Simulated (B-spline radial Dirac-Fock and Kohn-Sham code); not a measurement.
**X-ray scattering factor of Rf⁷⁷⁺**

System: Rf⁷⁷⁺, [Ar] 3d9 (predicted ground configuration).

These are calculated numbers from a B-spline atomic structure program; the model is configuration-average Dirac-Fock orbitals. f₀ is the Fourier transform of the spherical electron density, S the Waller-Hartree incoherent function, and s = sin θ/λ.

```
s (Å⁻¹)      f₀       S
      0  27.000   0.000
   0.05  26.995   0.005
    0.1  26.978   0.019
   0.15  26.951   0.043
    0.2  26.913   0.076
   0.25  26.864   0.118
    0.3  26.805   0.169
   0.35  26.735   0.230
    0.4  26.655   0.300
   0.45  26.564   0.378
    0.5  26.463   0.465
    0.6  26.232   0.665
    0.7  25.962   0.896
    0.8  25.655   1.157
    0.9  25.313   1.447
      1  24.938   1.762
    1.1  24.533   2.101
    1.2  24.100   2.461
    1.4  23.160   3.232
    1.6  22.138   4.057
    1.8  21.057   4.915
      2  19.939   5.790
    2.5  17.107   7.956
      3  14.433   9.975
    3.5  12.096  11.777
      4  10.179  13.358
      5   7.560  15.950
      6   6.132  17.956
```

f₀ starts at the number of electrons, 27, and has fallen to half at s ≈ 3.20 Å⁻¹. The sum of ⟨r²⟩ over the electrons is 0.2954 bohr².
